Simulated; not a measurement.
C3H11FSi, closed shell: at the end structure of a reaction step.

in.yaml

```yaml
crystal:
  periodic: [false, false, false]
  atoms:
    - {symbol: Si, position_ang: [-0.222628, 0.234057, -0.052107]}
    - {symbol: H, position_ang: [3.990738, 0.309848, 0.770244]}
    - {symbol: C, position_ang: [0.618560, -1.412247, 0.153144]}
    - {symbol: C, position_ang: [-0.935150, 0.434315, -1.758858]}
    - {symbol: C, position_ang: [-1.503657, 0.521019, 1.266003]}
    - {symbol: H, position_ang: [3.342689, 0.654362, 0.630549]}
    - {symbol: F, position_ang: [0.908372, 1.373079, 0.127799]}
    - {symbol: H, position_ang: [1.403723, -1.548302, -0.594651]}
    - {symbol: H, position_ang: [1.076625, -1.499050, 1.141483]}
    - {symbol: H, position_ang: [-0.098090, -2.230718, 0.041321]}
    - {symbol: H, position_ang: [-1.380638, 1.424190, -1.884797]}
    - {symbol: H, position_ang: [-0.164154, 0.310814, -2.523380]}
    - {symbol: H, position_ang: [-1.714125, -0.310540, -1.944089]}
    - {symbol: H, position_ang: [-1.063791, 0.448245, 2.263700]}
    - {symbol: H, position_ang: [-2.304343, -0.220647, 1.197078]}
    - {symbol: H, position_ang: [-1.954331, 1.511572, 1.166660]}
basis:
  gaussian: {orbitals: def2-SVP}
hamiltonian: {xc: pbe0, dispersion: d4}
```

Command:

```bash
dft run in.yaml --threads 8 --pin off --events-out ev --progress --plain --max-ram 19148MiB
```

Output of the program:

```
Functional definition: PBE0
  name "PBE0"
  cite "Adamo & Barone, J. Chem. Phys. 110, 6158 (1999) doi:10.1063/1.478522"
  cite "Perdew, Burke & Ernzerhof, Phys. Rev. Lett. 77, 3865 (1996) doi:10.1103/PhysRevLett.77.3865"
  parent pbe
  parameter a = 0.25
  parameter kappa = 0.804
  parameter beta = 0.06672455060314922
  exchange = (1 - a)*pbe_x(kappa = kappa, mu = beta*pi^2/3) + a*exact_x
  correlation = pbe_c(beta = beta)
1456 factors; their error is unknown
mean field evaluation 1: about -13859.3039 eV, gradient 6.9e1 eV
mean field evaluation 2: about -13858.4699 eV, gradient 6.9e1 eV
mean field evaluation 4: about -13869.9631 eV, gradient 2.2e0 eV
mean field evaluation 8: about -13869.9671 eV, gradient 5.1e-2 eV
mean field -13870.00870052 eV, -509.7134183144 hartree, gradient 3.5e-5 eV, S^2 0.000000; 0 other end points of the search recorded, 0 dependent functions left out
reference -13870.00873315 eV, -509.7134195138 hartree; 26, 26 occupied and 103, 103 virtual orbitals, 1456 factors
Total energy: -13870.26244163 eV, -509.7227431282 hartree
```

Time: 0.7 s of wall clock on 8 CPU threads of an Arm Neoverse V1; the host was shared. Peak host memory: 0.69 GiB.
